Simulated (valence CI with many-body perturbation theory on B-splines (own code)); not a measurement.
Forbidden lines of Hs²⁵⁺

Method: valence CI with perturbative core correlation (CI+MBPT): five valence electrons over a frozen Dirac-Fock core [Xe] 4f14 5d10, a basis of 7 s, 7 p, 7 d, 7 f, 4 g, 2 h functions for each j, with the one-electron correlation potential Σ1, the two-electron term Σ2, the three-electron term Σ3, Breit, model QED; selected CI, second order for the rest, scaled by the run's own slope (own B-spline code, finite nucleus).

No measured levels were compared; by estimate terms of the open shell hold to a few per cent of their energy, and close levels can change places; configurations with another count of f electrons can be misplaced by thousands of cm⁻¹. Among the levels kept, up to 1100 cm⁻¹ of a level comes from second order outside the variational space, and about a tenth of that is noise between levels of different J, which matters for small intervals. The start configuration was taken from a lighter ion of the sequence.

Lines 51 to 100 of 120 in falling wavelength, among levels below 224880 cm⁻¹, chosen from the decays that carry over 1 % of a level's rate. Wavelengths and rates use the calculated energies, so an error of 2000 cm⁻¹ moves a line at 2367 Å by 4.7 % and its rate by three times that or more. S is in atomic units (e²a₀⁴ for E2 and M2, e²a₀⁶ for E3), for M1 in squared Bohr magnetons. Weak lines are less certain than strong ones. Lines between different terms over intervals too small for the method are left out, as are lines whose strength nearly cancels. Where a level lies close to another of its J and parity, the split of strength between their lines is uncertain.

Levels are named by their leading jj configuration (3d3/2^4 stands for four electrons in 3d with j = 3/2), which in mixed levels can hold well under half, so a name can repeat and another be missing. Letters in brackets count levels of one name in rising energy.

```
λ vac (Å)                            Upper                            Lower  Type   A (s⁻¹)  S (a.u.)
     2367  (5f5/2^2 5f7/2 6s^2) J=11/2 [b]  (5f5/2^2 5f7/2 6s^2) J=11/2 [a]    M1  4.30e+01  2.54e-01
     2300  (5f5/2^2 5f7/2^2 6s) J=15/2 [a]    (5f5/2^3 5f7/2 6s) J=13/2 [a]    M1  9.62e+02  6.95e+00
     2276  (5f5/2^2 5f7/2 6s^2) J=11/2 [a]             (5f5/2^3 6s^2) J=9/2    M1  2.67e+03  1.40e+01
     2264   (5f5/2 5f7/2^2 6s^2) J=9/2 [a]   (5f5/2^2 5f7/2 6s^2) J=7/2 [a]    M1  8.86e+02  3.81e+00
     2186     (5f5/2^3 5f7/2 6s) J=9/2 [a]               (5f5/2^4 6s) J=7/2    M1  1.73e+03  6.71e+00
     2170  (5f5/2 5f7/2^2 6s^2) J=11/2 [b]  (5f5/2^2 5f7/2 6s^2) J=11/2 [b]    M1  1.14e+03  5.20e+00
     2141   (5f5/2^2 5f7/2 6s^2) J=5/2 [b]             (5f5/2^3 6s^2) J=5/2    M1  9.09e+02  1.98e+00
     2136       (5f5/2 5f7/2^2 6s^2) J=1/2   (5f5/2^2 5f7/2 6s^2) J=3/2 [b]    M1  1.67e+03  1.20e+00
     2133   (5f5/2 5f7/2^2 6s^2) J=7/2 [a]   (5f5/2^2 5f7/2 6s^2) J=7/2 [a]    M1  7.17e+02  2.06e+00
     2132   (5f5/2^2 5f7/2 6s^2) J=3/2 [b]             (5f5/2^3 6s^2) J=5/2    M1  5.39e+02  7.74e-01
     2131       (5f5/2 5f7/2^2 6s^2) J=1/2       (5f5/2^2 5f7/2 6s^2) J=1/2    M1  2.20e+02  1.58e-01
     2116     (5f5/2^3 5f7/2 6s) J=3/2 [b]               (5f5/2^4 6s) J=5/2    M1  1.05e+03  1.48e+00
     2078   (5f5/2^2 5f7/2 6s^2) J=7/2 [c]   (5f5/2^2 5f7/2 6s^2) J=7/2 [b]    M1  1.68e+02  4.46e-01
     2066   (5f5/2^2 5f7/2 6s^2) J=9/2 [b]  (5f5/2^2 5f7/2 6s^2) J=11/2 [a]    M1  1.37e+01  4.48e-02
     2029   (5f5/2 5f7/2^2 6s^2) J=7/2 [a]   (5f5/2^2 5f7/2 6s^2) J=5/2 [a]    M1  2.36e+03  5.84e+00
     2009  (5f5/2 5f7/2^2 6s^2) J=13/2 [b]  (5f5/2^2 5f7/2 6s^2) J=11/2 [b]    M1  5.17e+02  2.18e+00
     2008   (5f5/2 5f7/2^2 6s^2) J=5/2 [a]   (5f5/2^2 5f7/2 6s^2) J=7/2 [b]    M1  3.54e+02  6.38e-01
     2008      (5f5/2 5f7/2^2 6s^2) J=15/2      (5f5/2^2 5f7/2 6s^2) J=13/2    M1  1.21e+03  5.79e+00
     1969     (5f5/2^3 5f7/2 6s) J=9/2 [b]               (5f5/2^4 6s) J=9/2    M1  1.36e+03  3.84e+00
     1947   (5f5/2 5f7/2^2 6s^2) J=9/2 [b]   (5f5/2^2 5f7/2 6s^2) J=7/2 [b]    M1  2.07e+03  5.68e+00
     1931  (5f5/2 5f7/2^2 6s^2) J=11/2 [a]      (5f5/2^2 5f7/2 6s^2) J=13/2    M1  1.93e+02  6.17e-01
     1890   (5f5/2 5f7/2^2 6s^2) J=3/2 [a]   (5f5/2^2 5f7/2 6s^2) J=3/2 [a]    M1  2.89e+03  2.89e+00
     1878   (5f5/2 5f7/2^2 6s^2) J=3/2 [a]   (5f5/2^2 5f7/2 6s^2) J=5/2 [a]    M1  4.47e+02  4.39e-01
     1868  (5f5/2^2 5f7/2^2 6s) J=13/2 [a]    (5f5/2^3 5f7/2 6s) J=11/2 [a]    M1  3.05e+03  1.03e+01
     1863     (5f5/2^3 5f7/2 6s) J=7/2 [a]               (5f5/2^4 6s) J=7/2    M1  1.58e+03  3.04e+00
     1862   (5f5/2 5f7/2^2 6s^2) J=3/2 [b]   (5f5/2^2 5f7/2 6s^2) J=3/2 [b]    M1  1.05e+03  1.01e+00
     1859  (5f5/2^2 5f7/2^2 6s) J=11/2 [a]     (5f5/2^3 5f7/2 6s) J=9/2 [a]    M1  3.02e+03  8.64e+00
     1858   (5f5/2 5f7/2^2 6s^2) J=3/2 [b]       (5f5/2^2 5f7/2 6s^2) J=1/2    M1  1.92e+03  1.82e+00
     1855   (5f5/2 5f7/2^2 6s^2) J=3/2 [b]   (5f5/2^2 5f7/2 6s^2) J=5/2 [b]    M1  5.16e+02  4.88e-01
     1854   (5f5/2 5f7/2^2 6s^2) J=9/2 [a]   (5f5/2^2 5f7/2 6s^2) J=9/2 [a]    M1  2.42e+03  5.72e+00
     1851    (5f5/2^3 5f7/2 6s) J=11/2 [b]               (5f5/2^4 6s) J=9/2    M1  5.24e+02  1.48e+00
     1778  (5f5/2 5f7/2^2 6s^2) J=13/2 [a]  (5f5/2^2 5f7/2 6s^2) J=11/2 [a]    M1  4.08e+03  1.19e+01
     1765   (5f5/2 5f7/2^2 6s^2) J=7/2 [a]   (5f5/2^2 5f7/2 6s^2) J=9/2 [a]    M1  4.51e+01  7.35e-02
     1758  (5f5/2^2 5f7/2^2 6s) J=11/2 [b]     (5f5/2^3 5f7/2 6s) J=9/2 [a]    M1  5.24e+02  1.27e+00
     1733   (5f5/2^2 5f7/2 6s^2) J=9/2 [a]             (5f5/2^3 6s^2) J=9/2    M1  1.77e+03  3.41e+00
     1708     (5f5/2^3 5f7/2 6s) J=5/2 [a]               (5f5/2^4 6s) J=7/2    M1  4.08e+02  4.52e-01
     1706   (5f5/2 5f7/2^2 6s^2) J=5/2 [a]   (5f5/2^2 5f7/2 6s^2) J=7/2 [a]    M1  6.83e+02  7.54e-01
     1701  (5f5/2 5f7/2^2 6s^2) J=13/2 [b]      (5f5/2^2 5f7/2 6s^2) J=15/2    M1  2.10e+02  5.38e-01
     1700  (5f5/2 5f7/2^2 6s^2) J=11/2 [a]   (5f5/2^2 5f7/2 6s^2) J=9/2 [a]    M1  1.45e+03  3.16e+00
     1699     (5f5/2^3 5f7/2 6s) J=3/2 [c]               (5f5/2^4 6s) J=3/2    M1  8.05e+02  5.86e-01
     1699   (5f5/2 5f7/2^2 6s^2) J=5/2 [b]   (5f5/2^2 5f7/2 6s^2) J=3/2 [b]    M1  1.01e+03  1.10e+00
     1694   (5f5/2 5f7/2^2 6s^2) J=5/2 [b]   (5f5/2^2 5f7/2 6s^2) J=5/2 [b]    M1  2.12e+03  2.29e+00
     1661   (5f5/2 5f7/2^2 6s^2) J=9/2 [b]   (5f5/2^2 5f7/2 6s^2) J=7/2 [a]    M1  1.97e+02  3.35e-01
     1647   (5f5/2 5f7/2^2 6s^2) J=5/2 [a]   (5f5/2^2 5f7/2 6s^2) J=3/2 [a]    M1  7.82e+02  7.78e-01
     1638   (5f5/2 5f7/2^2 6s^2) J=5/2 [a]   (5f5/2^2 5f7/2 6s^2) J=5/2 [a]    M1  2.83e+02  2.77e-01
     1627   (5f5/2^2 5f7/2 6s^2) J=5/2 [b]             (5f5/2^3 6s^2) J=3/2    M1  7.70e+02  7.38e-01
     1625       (5f5/2^2 5f7/2 6s^2) J=1/2             (5f5/2^3 6s^2) J=3/2    M1  1.35e+03  4.30e-01
     1623     (5f5/2^3 5f7/2 6s) J=7/2 [c]               (5f5/2^4 6s) J=9/2    M1  1.00e+03  1.27e+00
     1622   (5f5/2^2 5f7/2 6s^2) J=3/2 [b]             (5f5/2^3 6s^2) J=3/2    M1  3.97e+01  2.51e-02
     1607      (5f5/2 5f7/2^2 6s^2) J=17/2      (5f5/2^2 5f7/2 6s^2) J=15/2    M1  1.13e+03  3.14e+00
```

Run time: the run behind this took 29 min (wall time) on one thread of Intel Xeon at 2.3 GHz. The host was shared with other jobs.
